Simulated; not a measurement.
Atom: yttrium atom, Y (charge 0, doublet).

Wanted: electron affinity (to the triplet state of charge -1; a negative value means that the extra electron is unbound and the number depends on the basis; each state is the SCF solution reached for its spin; the UHF <S^2> is 2.22 for the triplet (pure: 2.00); for the triplet the Hartree-Fock reference is unstable and T1 is 0.069; for the doublet the Hartree-Fock reference is unstable and T1 is 0.027), in eV. Cores are frozen in the correlated levels unless marked. UHF or UKS for open shells. Spin-orbit coupling is left out. The frozen core is the preceding noble-gas configuration, with the filled d and f shells of earlier blocks. Past Kr the def2 sets carry scalar-relativistic core potentials. Anions need diffuse functions: def2-D sets add few. 

```csv
level,program,electron affinity (eV)
PBE/def2-TZVPD,unnamed code,-0.03
B3LYP/def2-TZVPD,unnamed code,-0.18
PBE0/def2-TZVPD,unnamed code,…
BHLYP/def2-TZVPD,unnamed code,-0.32
wB97X-V/def2-TZVPD,unnamed code,…
wB97X/def2-TZVPD,unnamed code,-0.23
CCSD/def2-TZVPPD,unnamed code,-0.07
```

Complete the blanks.


- PBE0/def2-TZVPD, electron affinity (eV): -0.06
- wB97X-V/def2-TZVPD, electron affinity (eV): -0.22

The program is a first-principles code.
